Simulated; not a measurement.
## The dipole moment down a group: C to Sn

One atom is swapped for its congeners: C2H3F3 `CC(F)(F)F`; Si(CH3)F3 (methyltrifluorosilane); Ge(CH3)F3; Sn(CH3)F3. All are singlets with charge 0.

Shapes, held fixed at every level: PBE0-D4/def2-TZVP. Programs: an electronic-structure code. Values in D.

**Question.** How should the dipole moment change along the series?

**Answer.** At wB97M-V/def2-TZVPP the dipole moment rises at every step, from 2.28 to 4.65 D. Every level shows the same order. Measured values: NIST CCCBDB. For atoms past krypton def2 sets carry core potentials with scalar relativity. Relativity is left out for Ge unless named.

```json
{"level": "PBE-D4/def2-TZVPP", "C2H3F3": "2.14", "Si(CH3)F3": "2.30", "Ge(CH3)F3": "3.51", "Sn(CH3)F3": "4.50"}
{"level": "r2SCAN-D4/def2-TZVPP", "C2H3F3": "2.23", "Si(CH3)F3": "2.34", "Ge(CH3)F3": "3.60", "Sn(CH3)F3": "4.62"}
{"level": "B3LYP-D4/def2-TZVPP", "C2H3F3": "2.29", "Si(CH3)F3": "2.37", "Ge(CH3)F3": "3.66", "Sn(CH3)F3": "4.70"}
{"level": "wB97M-V/def2-TZVPP", "C2H3F3": "2.28", "Si(CH3)F3": "2.35", "Ge(CH3)F3": "3.62", "Sn(CH3)F3": "4.65"}
{"level": "measured", "C2H3F3": "2.32", "Si(CH3)F3": "–", "Ge(CH3)F3": "–", "Sn(CH3)F3": "–"}
```

Time and hardware: 16 timed runs behind this (inputs of 8 atoms) took 0.8 to 6.5 s of wall time each (median 2.5 s), on 2 to 4 threads of AMD EPYC 9R45 (where recorded). Some hosts were shared, so the times are rough. The program was a development build.
